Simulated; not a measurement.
Reaction (cleavage of the Ga–B bond): `[BH2][GaH][CH3]` + `OCF` → `[CH3][GaH][O]CF` + BH₃

Computed with an electronic-structure code on PBE0-D4/def2-TZVP structures; ΔE is electronic, products minus reactants. CBS: MP2 limit from def2 TZ/QZ plus the TZ coupled-cluster correction, frozen cores. This one scheme is used for every species. Functionals use def2-TZVPP. B3LYP here is the variant with VWN-RPA as its local correlation; programs differ in this. For Ga outer-core shells are correlated without core-valence functions, which leaves a few kJ/mol of doubt a bond. Scalar relativity is left out up to krypton. Each species was taken in one conformer, which may not be the lowest.

```tsv
level	ΔE (kJ/mol)	difference from CCSD(T)/CBS
PBE-D4	-74.5	14.0
r2SCAN-D4	-86.9	1.6
PBE0-D4	-77.6	10.9
B3LYP-D4	-91.8	-3.3
ωB97X-V	-91.8	-3.3
ωB97M-V	-90.1	-1.6
B2PLYP	-94.1	-5.6
PBE	-70.9	17.6
r2SCAN	-85.9	2.6
PBE0	-74.4	14.1
B3LYP	-86.3	2.2
HF/def2-TZVPP	-101.7	-13.2
MP2/def2-TZVPP	-100.2	-11.7
SCS-MP2/def2-TZVPP	-101.8	-13.3
CCSD/def2-TZVPP	-91.6	-3.1
CCSD(T)/def2-TZVPP	-92.5	-4.0
HF/def2-QZVPP	-102.5	-14.0
MP2/def2-QZVPP	-98.1	-9.6
SCS-MP2/def2-QZVPP	-99.9	-11.4
HF/CBS(def2)	-102.6	-14.1
MP2/CBS(def2)	-96.2	-7.7
CCSD/CBS(def2)	-87.7	0.8
CCSD(T)/CBS	-88.5	0
```

Largest T1 diagnostic among the species: 0.013.

The D4 term adds −5.5 kJ/mol with B3LYP and −3.1 kJ/mol with PBE0; it sums over pairs of atoms, weighted by their polarisabilities, and B3LYP, whose exchange is more repulsive, gets the larger term. From PBE to PBE0 (25 % exact exchange), in def2-TZVPP and without D4, ΔE moves by −3.5 kJ/mol.

CCSD(T)/CBS has its own doubt, a few kJ/mol and more with outer-core shells, so smaller differences from it don't rank the levels.

Wall times of runs on species here (4 to 11 atoms): PBE-D4/def2-TZVPP single point (4 runs), 0.65 to 2.9 s each on 2 to 4 threads; B97M-V/def2-TZVPP single point (3 runs), 1.1 to 6 s each on 2 threads; wB97M-V/def2-TZVPP single point (4 runs), 1.5 to 14 s each on 2 to 4 threads; PBE0-D4/def2-TZVP vibrational analysis (3 runs), 3.5 s to 1.7 min each on 2 threads. They ran on AMD EPYC 7R13 or Arm Neoverse V1 (where recorded). Some hosts were shared with other jobs. The program was a development build.
